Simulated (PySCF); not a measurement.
## How the electrostatic solvation energy scales with the dielectric constant

System: H$_{4}$F$_{2}$GeSSi, singlet, at a GFN2-xTB geometry. Level: B3LYP/6-31G (PySCF). Sums are taken with unrounded values, so a last digit can differ.

IEF-PCM at a fixed geometry gives E(solvent) - E(gas) = -5.57 kcal/mol in water (ε = 78.3553). Other solvents: acetonitrile (ε = 35.688), tetrahydrofuran (ε = 7.4257), toluene (ε = 2.3741).

Task: Estimate the other solvents by scaling with f(ε) = (ε - 1)/(2ε + 1) (Onsager, for a dipole).

Result: f = 0.4905 for water; each estimate is -5.57 × f(ε)/0.4905.
| solvent | f(ε) | estimate (kcal/mol) | IEF-PCM run (kcal/mol) |
|---|---|---|---|
| acetonitrile | 0.4793 | -5.44 | -5.43 |
| tetrahydrofuran | 0.4054 | -4.60 | -4.51 |
| toluene | 0.2390 | -2.71 | -2.57 |
The scaling leaves out higher multipoles, the cavity's shape and the solute's polarisation. Cavity and dispersion terms are in neither column.
